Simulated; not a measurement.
Input file for the program: R-wB97M-V/def2-TZVPP on BH5O (SMILES B.O), atoms moved off the minimum.

Input:
```yaml
crystal:
  periodic: [false, false, false]
  atoms:
    - {symbol: B, position_ang: [0.76649370, 0.07544267, 0.40012904]}
    - {symbol: H, position_ang: [1.26646625, -1.01730886, 0.36277576]}
    - {symbol: H, position_ang: [1.38014621, 0.80467885, -0.45211960]}
    - {symbol: H, position_ang: [0.66606899, 0.61948413, 1.42103207]}
    - {symbol: O, position_ang: [-0.70567762, -0.09787571, -0.21943149]}
    - {symbol: H, position_ang: [-0.76041055, -0.51463168, -1.12237053]}
    - {symbol: H, position_ang: [-1.17745081, 0.72685905, -0.30324504]}
basis:
  gaussian:
    orbitals: def2-TZVPP
hamiltonian:
  xc: {name: wB97M-V}
scf: {lower_state_search: off}
output: {forces: true}
```

It printed:

```
WARN dft: RAYON_NUM_THREADS=1 ignored (pool sized by the plan → 1); use --threads N
Functional definition: wB97M-V
these checks for a lower state are left out or cut short: stability, starts, cluster_reference, orbital_swaps, neighbouring_geometries, increment
integrals: 0.04 GiB planned
615 factors; their error is unknown
integrals: 0.07 GiB planned
178 factors; integrals over basis functions are off by at most 1.8e-5 eV
mean field: 0.48 GiB planned
mean field evaluation 1: about -2801.2050 eV, gradient 3.6e1 eV
mean field evaluation 2: about -2802.1586 eV, gradient 3.2e1 eV
mean field evaluation 4: about -2803.7794 eV, gradient 9.2e-1 eV
mean field evaluation 8: about -2803.7831 eV, gradient 3.0e-1 eV
mean field evaluation 16: about -2803.7832 eV, gradient 2.2e-5 eV
mean field -2803.78318912 eV, -103.0371317277 hartree, gradient 5.0e-6 eV, S^2 0.000000; 0 other end points of the search recorded, 0 dependent functions left out
the calculation of the forces begins
reference -2803.78323400 eV, -103.0371333768 hartree; 9, 9 occupied and 123, 123 virtual orbitals, 615 factors
Total energy: -2803.78323400 eV, -103.0371333768 hartree
Atom 0 at     0.766494     0.075443     0.400129 Å, force     2.030665     0.495397    -1.953092 eV/Å
Atom 1 at     1.266466    -1.017309     0.362776 Å, force    -0.325436    -0.082314     0.243553 eV/Å
Atom 2 at     1.380146     0.804679    -0.452120 Å, force    -0.647963    -0.523849     0.738197 eV/Å
Atom 3 at     0.666069     0.619484     1.421032 Å, force    -0.427716     0.201887     0.827627 eV/Å
Atom 4 at    -0.705678    -0.097876    -0.219431 Å, force    -0.955501    -1.111319    -1.467992 eV/Å
Atom 5 at    -0.760411    -0.514632    -1.122371 Å, force     0.447987     0.484892     1.447752 eV/Å
Atom 6 at    -1.177451     0.726859    -0.303245 Å, force    -0.122036     0.535306     0.163954 eV/Å
Dipole moment:    -0.874938     0.040419    -0.559885 e Å
Checks for a lower state left out: stability, starts, cluster_reference, orbital_swaps, neighbouring_geometries, increment
```

The run converged.

Cost: roughly 5 core-seconds.
